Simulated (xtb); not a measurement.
A geometry relaxed with xtb 6.7.1 with GFN2-xTB, charge 1, multiplicity 1 (an excited spin state, with no HOMO–LUMO gap in this run; the ion's ground state is a triplet):

```xyz
3

N     -1.2102     0.0001     0.0000
C      0.0398    -0.0003     0.0000
O      1.1704     0.0002     0.0000
```

Task: Write the SMILES and the bond lengths and angles.

Result: `N#C[O+]` as drawn before relaxation; the relaxed bond lengths are closer to the resonance form `[N+]=C=O`.
Bonds (Å): N1–C2 1.250, C2–O3 1.131. Bond angles (°): N1–C2–O3 180.0.
